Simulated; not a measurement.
Cost and result for the atomization energy of CH₇Cl₂NSi₂ (`CN([SiH2]Cl)[SiH2]Cl`) (13 atoms, 12 bonds).

```
atom   x (Å)   y (Å)   z (Å)
  C1  -0.007   0.028  -1.514
  N2   0.027   0.035  -0.047
 Si3  -1.295   0.757   0.775
 Cl4  -1.305   2.797   0.486
 Si5   1.315  -0.777   0.736
 Cl6   1.123  -2.828   0.614
  H7   0.996  -0.134  -1.919
  H8  -0.659  -0.761  -1.899
  H9  -0.359   0.989  -1.897
 H10  -2.584   0.278   0.227
 H11  -1.155   0.487   2.220
 H12   2.589  -0.459   0.053
 H13   1.312  -0.411   2.166
```

Charge 0, multiplicity 1. All single points use the PBE0-D4/def2-TZVP geometry. It is one conformer, not always the lowest. Program: an electronic-structure code. All runs use 2 threads of an AMD EPYC 7R13 on a shared host and a share of an NVIDIA H100 80 GB. Times are those of one run each, without the atoms' runs, and a repeat can differ threefold. Electronic energies, without spin–orbit coupling; frozen cores. CCSD(T)/CBS adds CCSD(T) − MP2 in def2-TZVPP to the MP2 limit, and its time is that of the two runs behind it. T1 = 0.010. B3LYP takes the VWN-RPA correlation (the form of Gaussian; ORCA's B3LYP/G).

CCSD(T)/CBS is a level of theory with its own doubt, some kJ/mol a heavy atom from the limit and from the frozen cores, so smaller differences don't rank the functionals.

```json
{"level": "PBE-D4/def2-TZVPP (with forces)", "functions": "328", "wall time": "2.3 s", "atomization (kcal/mol)": "1071.0", "difference from CCSD(T)/CBS": "3.7", "per bond": "0.3"}
{"level": "ωB97X-V/def2-TZVPP", "functions": "328", "wall time": "2.7 s", "atomization (kcal/mol)": "1073.3", "difference from CCSD(T)/CBS": "6.0", "per bond": "0.5"}
{"level": "r2SCAN-D4/def2-TZVPP (with forces)", "functions": "328", "wall time": "2.8 s", "atomization (kcal/mol)": "1065.0", "difference from CCSD(T)/CBS": "-2.3", "per bond": "-0.2"}
{"level": "B3LYP-D4/def2-TZVPP (with forces)", "functions": "328", "wall time": "3 s", "atomization (kcal/mol)": "1062.5", "difference from CCSD(T)/CBS": "-4.8", "per bond": "-0.4"}
{"level": "B2PLYP/def2-TZVPP", "functions": "328", "wall time": "3.1 s", "atomization (kcal/mol)": "1049.4", "difference from CCSD(T)/CBS": "-17.9", "per bond": "-1.5"}
{"level": "PBE0-D4/def2-TZVPP", "functions": "328", "wall time": "3.2 s", "atomization (kcal/mol)": "1061.4", "difference from CCSD(T)/CBS": "-5.9", "per bond": "-0.5"}
{"level": "MP2/def2-QZVPP", "functions": "604", "wall time": "3.9 s", "atomization (kcal/mol)": "1068.8", "difference from CCSD(T)/CBS": "1.5", "per bond": "0.1"}
{"level": "CCSD(T)/def2-TZVPP", "functions": "328", "wall time": "6 s", "atomization (kcal/mol)": "1035.3", "difference from CCSD(T)/CBS": "-32.0", "per bond": "-2.7"}
{"level": "ωB97M-V/def2-TZVPP (with forces)", "functions": "328", "wall time": "7.5 s", "atomization (kcal/mol)": "1071.1", "difference from CCSD(T)/CBS": "3.8", "per bond": "0.3"}
{"level": "CCSD(T)/CBS(def2)", "functions": "–", "wall time": "9.9 s", "atomization (kcal/mol)": "1067.3", "difference from CCSD(T)/CBS": "0.0", "per bond": "0.0"}
```

From PBE to PBE0 (25 % exact exchange), in def2-TZVPP and without D4, the atomization energy moves by −8.2 kcal/mol: exact exchange takes away binding that semilocal exchange gives to molecules. In def2-TZVPP, CCSD(T) changes the Hartree–Fock value by +246.7 kcal/mol (the triples alone add +14.6 kcal/mol) and MP2 changes it by +261.0 kcal/mol; breaking electron pairs costs correlation energy, which Hartree–Fock lacks. The D4 term adds +15.5 kcal/mol with B3LYP and +8.3 kcal/mol with PBE0; it sums over pairs of atoms, weighted by their polarisabilities, and B3LYP, whose exchange is more repulsive, gets the larger term.
